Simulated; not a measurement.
In(PMe3)Cl3 (C₃H₉Cl₃InP), 17 atoms. Hardware: 4 threads of Intel Xeon on a shared host.

In the def2 sets In takes a core potential; there is no spin–orbit coupling.

Q: How many basis functions does each of these runs have, and roughly what does it cost? revPBE-D4/def2-TZVP, charge 0 singlet, energy, from earlier orbitals; r2SCAN-D4/def2-TZVP, charge 0 triplet at the geometry of the charge 0 singlet, energy, from earlier orbitals; B97M-V/def2-TZVP, charge 1 doublet at the geometry of the charge 0 singlet, energy, from earlier orbitals; PBE0-D4/def2-TZVP, charge 1 doublet, energy, from earlier orbitals; PBE0-D4/def2-SVP, charge 1 doublet, relaxation, 8 steps; PBE0-D4/def2-TZVP, charge 1 doublet at the geometry of the charge 0 singlet, energy; PBE-D4/def2-SVP, charge 0 singlet, energy, from earlier orbitals; PBE0-D4/def2-SVP, charge 0 singlet, energy, from earlier orbitals; ωB97X-V/def2-TZVP, charge 0 singlet, energy, from earlier orbitals; PBE0-D4/def2-TZVP, charge 0 singlet, energy, from earlier orbitals; PBE-D4/def2-TZVP, charge 1 doublet, energy, from earlier orbitals; PBE0-D4/def2-SVP, charge 0 singlet, relaxation, 5 steps.

A: Other jobs shared the machine, so times can vary by a factor of up to 3. A dash marks memory too small to be measured apart from the calling script's.

```
                                                                                                         run  functions  fitting or Cholesky vectors  wall time  peak host memory (GiB)
                                            PBE-D4/def2-SVP, charge 0 singlet, energy, from earlier orbitals        185                         2104       11 s                       –
                                           PBE0-D4/def2-SVP, charge 0 singlet, energy, from earlier orbitals        185                         1884       18 s                       –
                                        revPBE-D4/def2-TZVP, charge 0 singlet, energy, from earlier orbitals        345                         2362       23 s                    0.79
                                           PBE-D4/def2-TZVP, charge 1 doublet, energy, from earlier orbitals        345                         2362       30 s                    0.91
                                          PBE0-D4/def2-TZVP, charge 0 singlet, energy, from earlier orbitals        345                         2503       42 s                     1.7
                                          PBE0-D4/def2-TZVP, charge 1 doublet, energy, from earlier orbitals        345                         2367       61 s                     1.9
                                                     PBE0-D4/def2-SVP, charge 0 singlet, relaxation, 5 steps        185                         2035       86 s                       –
                                          ωB97X-V/def2-TZVP, charge 0 singlet, energy, from earlier orbitals        345                         2366       86 s                       2
                         PBE0-D4/def2-TZVP, charge 1 doublet at the geometry of the charge 0 singlet, energy        345                         2366    1.7 min                       2
   B97M-V/def2-TZVP, charge 1 doublet at the geometry of the charge 0 singlet, energy, from earlier orbitals        345                         2362      2 min                     1.4
r2SCAN-D4/def2-TZVP, charge 0 triplet at the geometry of the charge 0 singlet, energy, from earlier orbitals        345                         2362    2.7 min                     2.1
                                                     PBE0-D4/def2-SVP, charge 1 doublet, relaxation, 8 steps        185                         2037    3.1 min                    0.89
```
